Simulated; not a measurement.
Species: Pu IX. Configuration: [Hg] 5f3 6p3.

Calculated with a radial shooting solver on a logarithmic mesh with Libxc functionals: Dirac Kohn-Sham, LB94 model potential, spin-unpolarised, spherical densities, finite nucleus; open shells fill j = l - 1/2 first; Fermi nuclear charge, rms radius 5.8948 fm.

Energy parts (hartree):
| part | energy |
|---|---|
| kinetic | 36791.2949 |
| electron-nucleus | -76652.7838 |
| Hartree | 10701.4393 |
(The LB94 potential has no energy functional, so no total or exchange-correlation energy is given.)

Orbitals (lengths in bohr, moments of r in powers of bohr):
| orbital | occ. | eigenvalue (hartree) | <r^4> | <1/r> |
|---|---|---|---|---|
| 1s1/2 | 2 | -4496.456 | 1.740e-07 | 127.4 |
| 2s1/2 | 2 | -851.0262 | 0.00002331 | 32.39 |
| 2p1/2 | 2 | -823.0139 | 0.00001318 | 32.44 |
| 2p3/2 | 4 | -665.3058 | 0.00002586 | 23.40 |
| 3s1/2 | 2 | -219.8480 | 0.0008275 | 11.75 |
| 3p1/2 | 2 | -206.7170 | 0.0006963 | 11.69 |
| 3p3/2 | 4 | -170.2082 | 0.001135 | 9.301 |
| 3d3/2 | 4 | -148.9865 | 0.0007146 | 9.209 |
| 3d5/2 | 6 | -141.6592 | 0.0008211 | 8.738 |
| 4s1/2 | 2 | -59.95816 | 0.01671 | 5.031 |
| 4p1/2 | 2 | -53.94756 | 0.01686 | 4.934 |
| 4p3/2 | 4 | -44.37762 | 0.02616 | 4.110 |
| 4d3/2 | 4 | -34.67316 | 0.02704 | 3.939 |
| 4d5/2 | 6 | -32.92029 | 0.03048 | 3.774 |
| 4f5/2 | 6 | -20.17212 | 0.03096 | 3.525 |
| 4f7/2 | 8 | -19.70311 | 0.03280 | 3.463 |
| 5s1/2 | 2 | -16.74970 | 0.2873 | 2.274 |
| 5p1/2 | 2 | -14.35538 | 0.3387 | 2.167 |
| 5p3/2 | 4 | -11.96517 | 0.5302 | 1.850 |
| 5d3/2 | 4 | -8.41232 | 0.8380 | 1.639 |
| 5d5/2 | 6 | -8.05156 | 0.9490 | 1.576 |
| 6s1/2 | 2 | -5.79713 | 5.076 | 1.028 |
| 6p1/2 | 2 | -5.00274 | 6.877 | 0.9467 |
| 6p3/2 | 1 | -4.46943 | 10.25 | 0.8340 |
| 5f5/2 | 3 | -4.19303 | 3.248 | 1.170 |
| 5f7/2 | 0 | -4.13770 | 3.438 | 1.150 |

The highest occupied level is 5f5/2 at -114.10 eV. The electron density at the nucleus is 7.254e+06 e/bohr^3. Summed over all electrons, <r^2> = 32.05 bohr^2, which gives a Langevin (diamagnetic) susceptibility term of -25.4 x 10^-6 cm^3/mol.

The calculation behind this took 0.2 s (wall time) on one thread (processor not recorded).
